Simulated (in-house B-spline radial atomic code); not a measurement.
## Ionising the astatine ion At⁶⁺ with different functionals

Computed with a radial B-spline atomic code at the basis-set limit: scalar-relativistic (spin-free X2C) Hamiltonian, Fermi nucleus of rms radius 5.53912 fm, spin-polarised at highest spin, spherical fractional occupations for the functionals, the average over the highest-spin determinants for Hartree-Fock. The ionisation energy is the difference of two self-consistent energies, [Xe] 4f14 5d10 6s1 → [Xe] 4f14 5d10, without Breit or QED terms; ε is the level of the shell that loses the electron (its least bound occupied spin orbital). There is no spin-orbit coupling in this Hamiltonian.

| method | rung | ΔSCF (eV) | -ε(6s) (eV) |
| --- | --- | --- | --- |
| Hartree-Fock | Hartree-Fock | 85.17 | 85.43 |
| HF fractional | Hartree-Fock | 85.17 | 85.43 |
| LDA VWN5 | LDA | 88.49 | 82.37 |
| LDA PW92 | LDA | 88.48 | 82.36 |
| LDA exchange-only | LDA | 87.08 | 81.02 |
| PBE | GGA | 87.95 | 81.83 |
| PBEsol | GGA | 87.97 | 81.93 |
| BLYP | GGA | 88.15 | 81.93 |
| RPBE | GGA | 87.75 | 81.64 |
| PW91 | GGA | 88.10 | 81.98 |
| BP86 | GGA | 87.99 | 81.98 |
| AM05 | GGA | 87.96 | 81.94 |
| OLYP | GGA | 87.83 | 81.73 |
| TPSS | meta-GGA | 87.43 | 81.48 |
| SCAN | meta-GGA | 87.51 | 82.01 |
| r2SCAN | meta-GGA | 87.41 | 81.92 |
| revTPSS | meta-GGA | 87.34 | 81.47 |
| PBE0 | global hybrid | 87.46 | 82.97 |
| B3LYP | global hybrid | 87.93 | 83.00 |
| TPSSh | global hybrid | 87.28 | 81.97 |
| M06-2X | global hybrid | 87.59 | 84.78 |
| BHandHLYP | global hybrid | 87.22 | 84.17 |
| r2SCAN0 | global hybrid | 87.17 | 83.13 |
| B97-1 | global hybrid | 87.33 | 82.53 |
| HSE06 | range-separated hybrid | 87.47 | 82.56 |
| wB97X | range-separated hybrid | 86.79 | 85.11 |
| CAM-B3LYP | range-separated hybrid | 87.86 | 84.73 |
| LC-wPBE | range-separated hybrid | 87.47 | 85.98 |

Among the functionals, which spreads more, the ΔSCF values or the orbital energies?

The orbital energies: ΔSCF values span about 1.70 eV and the orbital energies 4.95 eV.

How do they compare with the NIST value?

NIST lists 85 eV ± 2 (tabulated theory, ground level to ground level). Errors run from +0.07 to +3.39 eV; all lie within about twice that uncertainty, so the table can't rank the methods. Hartree-Fock also lacks correlation.

Time and hardware: 28 timed runs behind this needed 0.31 to 3.4 s of wall time each (median 0.53 s), on one thread (processor not recorded).
